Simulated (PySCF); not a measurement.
# Orbital energies, ionisation energy and electron affinity

Compound: Cu(PH3)(SeMe), CH₆CuPSe (singlet state).
Cartesian coordinates in Å at the PBE0-D3(BJ)/def2-SVP level; atoms count from 1:
```
atom  x, y, z in Å
Cu1    0.310   -0.799    0.191
P2     0.338   -0.872    2.391
H3     0.999    0.148    3.125
H4     0.942   -1.987    3.029
H5    -0.879   -0.870    3.125
Se6    0.324   -0.794   -2.070
C7    -0.377    1.017   -2.384
H8    -1.388    1.134   -1.971
H9    -0.427    1.164   -3.472
H10    0.284    1.783   -1.959
```

Level: CAM-B3LYP/def2-SVPD (PySCF). Frontier orbitals with their largest atomic shares (Löwdin; up to four atoms above 4 %):

```csv
orbital,ε (eV),main atoms
HOMO−3,-9.65,"Cu1 65 %, Se6 10 %, C7 9 %, P2 8 %"
HOMO−2,-9.29,"Cu1 57 %, Se6 22 %, C7 12 %, P2 4 %"
HOMO−1,-7.42,"Se6 64 %, Cu1 19 %, C7 10 %"
HOMO,-6.37,?
LUMO,-0.10,"Cu1 35 %, P2 34 %, H4 11 %, Se6 9 %"
LUMO+1,0.12,"P2 40 %, Cu1 29 %, H5 9 %, H3 9 %"
LUMO+2,0.16,"Cu1 42 %, P2 17 %, H5 11 %, H3 10 %"
```

Problem. What vertical ionisation energy does ΔSCF give, and how far is −ε(HOMO) from it?

Solution. ΔSCF: 7.14 eV (689 kJ/mol; threshold wavelength 174 nm); ⟨S²⟩ of the doublet left behind is 0.753, against 0.75 for a pure doublet. −ε(HOMO) is 6.37 eV, 0.77 eV below it. In exact Kohn–Sham theory the two would be equal; CAM-B3LYP (range-separated hybrid) falls short of its own ΔSCF value by 11 %.

Problem. On which atoms does the HOMO lie?

Solution. Se6 (selenium bonded to C and Cu) 76 %, C7 (carbon bonded to Se and 3 H) 10 %, Cu1 (copper bonded to P and Se) 9 %, so more than half of it is on one atom. The HOMO−1 lies 1.05 eV lower.

Problem. And the vertical electron affinity, the fundamental gap, Mulliken's electronegativity and the hardness (with the factor ½)?

Solution. EA = -0.52 eV by ΔSCF (−ε(LUMO) = 0.10 eV); a negative value means that the added electron isn't bound at this geometry and level, and the number then depends on the basis. IE − EA = 7.66 eV against an orbital gap of 6.27 eV; (IE + EA)/2 = 3.31 eV; (IE − EA)/2 = 3.83 eV. Parr's electrophilicity index (IE + EA)²/[8(IE − EA)] is 0.72 eV.

Problem. How many of the 15 lowest singlet excitations (vertical TDDFT, same level) lie below the ionisation energy?

Solution. All 15; they run from 3.48 to 5.89 eV.

Problem. Shift the occupied levels rigidly so that −ε(HOMO) equals the ΔSCF value. What binding energies result?

Solution. The shift is +0.77 eV: HOMO 7.14, HOMO−1 8.19, HOMO−2 10.06, HOMO−3 10.42 eV. A rigid shift is only a rough guide to the deeper ionisations.

Problem. What total energies stand behind the ΔSCF value?

Solution. E(N) = -4424.73398 Eh and E(N − 1) = -4424.47163 Eh at the same geometry, 0.26235 Eh apart. With one more electron, E(N + 1) = -4424.71486 Eh.

Problem. The lowest singlet excitation (vertical TDDFT, same level) lies at 3.48 eV. How far is it below IE − EA?

Solution. IE − EA = 7.66 eV, so by 4.18 eV.

Geometry: PBE0-D3(BJ)/def2-SVP; no solvent, vibrations or thermal averaging. The calculation is non-relativistic, for selenium too.

Time and hardware: the TDDFT CAM-B3LYP/def2-SVPD run behind this (10 atoms in its input) needed 2.1 min on one thread of Arm Neoverse V1, with a peak memory of 0.88 GiB. The host was shared with other jobs.
